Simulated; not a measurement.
Results of a calculation; reference values are marked as such.
All-electron atom: U46+ in [Kr] 4d10 (the NIST ground configuration). Code: a radial shooting solver on a logarithmic mesh with Libxc functionals. Model: scalar-relativistic Kohn-Sham, exchange-only LDA, spin-polarised, spherical densities, point nucleus.

Normalised radial functions P(r) = r R(r), r in bohr:

| r | 4s | 4p | 4d |
|---|---|---|---|
| 0.001429 | 0.3936 | 0.0213 | 0.0002 |
| 0.001816 | 0.4487 | 0.0312 | 0.0003 |
| 0.00229 | 0.5026 | 0.0450 | 0.0006 |
| 0.002911 | 0.5549 | 0.0655 | 0.0011 |
| 0.003701 | 0.5976 | 0.0950 | 0.0021 |
| 0.004705 | 0.6214 | 0.1368 | 0.0040 |
| 0.005981 | 0.6141 | 0.1948 | 0.0074 |
| 0.007604 | 0.5607 | 0.2737 | 0.0138 |
| 0.009666 | 0.4448 | 0.3768 | 0.0255 |
| 0.01229 | 0.2537 | 0.5050 | 0.0463 |
| 0.01562 | -0.0151 | 0.6517 | 0.0829 |
| 0.01986 | -0.3414 | 0.7980 | 0.1448 |
| 0.02504 | -0.6595 | 0.9036 | 0.2410 |
| 0.03184 | -0.8961 | 0.9176 | 0.3920 |
| 0.04047 | -0.9109 | 0.7618 | 0.6042 |
| 0.05145 | -0.5923 | 0.3776 | 0.8673 |
| 0.06541 | 0.0622 | -0.2207 | 1.1308 |
| 0.08315 | 0.8463 | -0.8790 | 1.2852 |
| 0.1057 | 1.3354 | -1.2859 | 1.1712 |
| 0.1344 | 1.0830 | -1.0901 | 0.6495 |
| 0.1708 | 0.0038 | -0.1741 | -0.2659 |
| 0.2172 | -1.3665 | 1.0975 | -1.2933 |
| 0.2761 | -2.1589 | 1.9921 | -1.9557 |
| 0.3482 | -1.9594 | 2.0049 | -1.9273 |
| 0.4426 | -1.1414 | 1.3138 | -1.3209 |
| 0.5626 | -0.4161 | 0.5509 | -0.6085 |
| 0.7153 | -0.0877 | 0.1376 | -0.1747 |
| 0.9093 | -0.0095 | 0.0183 | -0.0280 |

4s: eigenvalue -3273.7 eV, 3 radial nodes at r = 0.0154, 0.0641, 0.171 bohr, <r> = 0.302 bohr, 90 % of the charge inside 0.428 bohr. 4p: eigenvalue -2909.2 eV, 2 radial nodes at r = 0.0603, 0.177 bohr, <r> = 0.318 bohr, 90 % of the charge inside 0.455 bohr. 4d: eigenvalue -2566.2 eV, 1 radial node at r = 0.160 bohr, <r> = 0.318 bohr, 90 % of the charge inside 0.464 bohr.

The run behind this needed 0.31 s of wall time on one thread (processor not recorded).
